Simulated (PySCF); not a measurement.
## Splitting trees

Atoms are numbered as in `[F:1][C@H:2]([Br:3])[C:4]([F:5])([F:6])[F:7]`. Hydrogens are named by the atom that carries them.

All values are calculated (PySCF): geometry from PBE0-D3(BJ)/def2-SVP, shielding tensors at PBE0/pcSseg-1 (GIAO), J couplings at B3LYP/pcJ-1 (pcSseg-1 on Br). No relativistic terms, averaged over atoms made equivalent by symmetry, fast rotation or ring inversion, isolated molecule, one computed conformer.

Scale: CFCl3 for ¹⁹F; ¹H, ¹³C vs TMS (reference shieldings calculated alike).

Spectrometer: 400 MHz for ¹H. First-order analysis; couplings under 1 Hz (under 4 Hz in carbon signals) are ignored, and nearly equal couplings are merged; the smaller ones broaden or split the lines further.

Problem. What pattern does F1 show (¹⁹F)?

Solution. A doublet of quartets at δ -177.5: 53.1 Hz to H(C2) (1 × ¹H, 2 bonds away), 19.8 Hz to F5/F6/F7 (3 × ¹⁹F, 3 bonds away). Lines in Hz from the centre (relative intensity): +56.2 (1), +36.5 (3), +16.6 (3), +3.1 (1), -3.1 (1), -16.6 (3), -36.5 (3), -56.2 (1). The outer lines are 112.5 Hz apart, the sum of the couplings kept, or 0.299 ppm at this field.

Problem. What pattern does H(C2) show (¹H)?

Solution. A doublet of quartets at δ 6.19: 53.1 Hz to F1 (1 × ¹⁹F, 2 bonds away), 5.5 Hz to F5/F6/F7 (3 × ¹⁹F, 3 bonds away). Lines in Hz from the centre (relative intensity): +34.8 (1), +29.3 (3), +23.8 (3), +18.3 (1), -18.3 (1), -23.8 (3), -29.3 (3), -34.8 (1). The outer lines are 69.6 Hz apart, the sum of the couplings kept, or 0.174 ppm at this field.

Problem. What pattern does C4 show in the proton-coupled ¹³C spectrum?

Solution. A quartet of doublets at δ 125.8: 348.0 Hz to F5/F6/F7 (3 × ¹⁹F, 1 bond away), 26.3 Hz to F1 (1 × ¹⁹F, 2 bonds away). Lines in Hz from the centre (relative intensity): +535.1 (1), +508.9 (1), +187.2 (3), +160.8 (3), -160.8 (3), -187.2 (3), -508.9 (1), -535.1 (1). The outer lines are 1070.3 Hz apart, the sum of the couplings kept, or 10.641 ppm at this field.

Problem. What pattern does F5/F6/F7 show (¹⁹F)?

Solution. A doublet of doublets at δ -93.4: 19.8 Hz to F1 (1 × ¹⁹F, 3 bonds away), 5.5 Hz to H(C2) (1 × ¹H, 3 bonds away). Lines in Hz from the centre (relative intensity): +12.7 (1), +7.2 (1), -7.2 (1), -12.7 (1). The outer lines are 25.3 Hz apart, the sum of the couplings kept, or 0.067 ppm at this field.

Relativistic effects, spin–orbit coupling among them, are left out; they matter for Br and for the light atoms bonded to it.

Timing: of two timed runs behind this (inputs of 8 atoms), the shorter took 22 s of wall time and the longer 84 s, on one thread (processor not recorded). Among them: PBE0/pcSseg-1 NMR shielding, 22 s.
